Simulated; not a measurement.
Lv, 116 electrons, occupied as [Rn] 5f14 6d10 7s2 7p4 (a chosen configuration; the ground configuration is not known).

Calculated with a radial shooting solver on a logarithmic mesh with Libxc functionals: scalar-relativistic Kohn-Sham, PBE, spin-polarised, spherical densities, finite nucleus; open shells are filled with parallel spins first (spin-orbit coupling, left out, can overturn this in heavy ions); Fermi nuclear charge, rms radius 6.12 fm (estimated from 0.836 A^(1/3) + 0.57 fm).

Energy parts (eV):
part                       energy
total                 -1405337.32
kinetic                1924255.27
electron-nucleus      -3802438.54
Hartree                 492736.15
exchange-correlation    -19890.19

Orbitals (lengths in bohr, moments of r in powers of bohr; <r^-3> diverges for s and p1/2; r(max) is where P^2 peaks):
orbital	occ.	eigenvalue (eV)	r(max)	<r^4>	<r^2>	<r^-3>
1s up	1	-211997.0	0.004747	4.917e-08	0.0001233	-
1s down	1	-211996.9	0.004747	4.917e-08	0.0001233	-
2s up	1	-43963.45	0.03187	5.822e-06	0.001784	-
2s down	1	-43963.44	0.03187	5.822e-06	0.001784	-
2p up	3	-32115.59	0.03033	7.699e-06	0.001944	138300
2p down	3	-32115.58	0.03033	7.699e-06	0.001944	138300
3s up	1	-11894.84	0.09304	0.0002096	0.01171	-
3s down	1	-11894.83	0.09304	0.0002096	0.01171	-
3p up	3	-8750.846	0.1030	0.0003326	0.01456	36990
3p down	3	-8750.835	0.1030	0.0003326	0.01456	36990
3d up	5	-6985.574	0.08572	0.0002726	0.01255	3062
3d down	5	-6985.565	0.08572	0.0002726	0.01255	3062
4s up	1	-3467.784	0.2066	0.003889	0.05225	-
4s down	1	-3467.771	0.2066	0.003889	0.05225	-
4p up	3	-2452.390	0.2347	0.006663	0.06798	10910
4p down	3	-2452.376	0.2347	0.006663	0.06798	10910
4d up	5	-1782.015	0.2379	0.008140	0.07352	856.1
4d down	5	-1782.001	0.2379	0.008140	0.07352	856.1
4f up	7	-1178.858	0.1998	0.007225	0.06583	200.9
4f down	7	-1178.844	0.1998	0.007225	0.06582	200.9
5s up	1	-938.7224	0.4100	0.05463	0.1988	-
5s down	1	-938.6961	0.4100	0.05463	0.1988	-
5p up	3	-597.6608	0.4750	0.1038	0.2723	3205
5p down	3	-597.6372	0.4750	0.1037	0.2723	3205
5d up	5	-349.9403	0.5212	0.1734	0.3458	225.1
5d down	5	-349.9105	0.5212	0.1734	0.3458	225.1
6s up	1	-190.9283	0.7997	0.8588	0.7872	-
6s down	1	-190.8597	0.7997	0.8588	0.7873	-
5f up	7	-125.8007	0.5658	0.3600	0.4729	40.59
5f down	7	-125.7596	0.5658	0.3599	0.4729	40.60
6p up	3	-94.3384	0.9735	2.160	1.231	707.7
6p down	3	-94.2796	0.9737	2.152	1.230	707.8
6d up	5	-26.4338	1.215	8.145	2.264	33.24
6d down	5	-26.2054	1.214	7.846	2.230	33.63
7s up	1	-21.7532	1.742	27.81	4.330	-
7s down	1	-21.0188	1.731	26.82	4.249	-
7p up	3	-5.6509	2.505	179.2	10.44	65.04
7p down	1	-4.5548	2.491	204.8	10.93	64.49

The highest occupied level is 7p down at -4.555 eV. The density falls to 0.001 e/bohr^3 at r = 4.90 bohr. Spin moment in Bohr magnetons: 2. The electron density at the nucleus is 5.917e+07 e/bohr^3 (large components only). Summed over all electrons, <r^2> = 96.78 bohr^2, which gives a Langevin (diamagnetic) susceptibility term of -76.6 x 10^-6 cm^3/mol.

Run time: the calculation behind this took 0.42 s of wall time on one thread (processor not recorded).
